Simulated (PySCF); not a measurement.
Intended: C3H7, charge -1, singlet, geometry from GFN2-xTB (in this run its highest filled SCF level lies above zero, so its values depend strongly on the basis, on diffuse functions most of all), CCSD/3-21G in PySCF.

Input for PySCF:
```python
from pyscf import gto, scf, cc

mol = gto.Mole()
mol.atom = '''
    C     0.00186015    0.10449024    0.56640373
    C    -0.00172720    1.41771511   -0.19203030
    C     0.00006446   -1.22825686   -0.25191409
    H    -0.88084995    0.06118922    1.22991746
    H     0.88915671    0.06252487    1.22385812
    H     0.00293214   -2.12288703    0.38856881
    H     0.88547984    1.38891864   -0.89834554
    H    -0.89370483    1.38757606   -0.89225478
    H    -0.88482823   -1.27117245   -0.89022816
    H     0.88062988   -1.26984023   -0.89627193
'''
mol.basis = '3-21g'
mol.verbose = 4
mol.build()

mf = scf.RHF(mol)
mf.kernel()

mycc = cc.CCSD(mf)
mycc.kernel()
print('E(CCSD) = %.10f' % mycc.e_tot)
mf.analyze()
```

The log (banner, timings and long lists left out):

```
Traceback (most recent call last):
  File "input.py", line 18, in <module>
  File "site-packages/pyscf/gto/mole.py", line 2604, in build
  File "site-packages/pyscf/gto/mole.py", line 2392, in nelec
RuntimeError: Electron number 25 and spin 0 are not consistent
Note mol.spin = 2S = Nalpha - Nbeta, not 2S+1
```

Q: Diagnose this run.

A: The charge was left out. The program stops before any SCF cycle: `RuntimeError: Electron number 25 and spin 0 are not consistent`. Mend: charge=-1.
```diff
 mol.basis = '3-21g'
+mol.charge = -1
 mol.build()
```
The mended run converges to -117.20572 Eh.
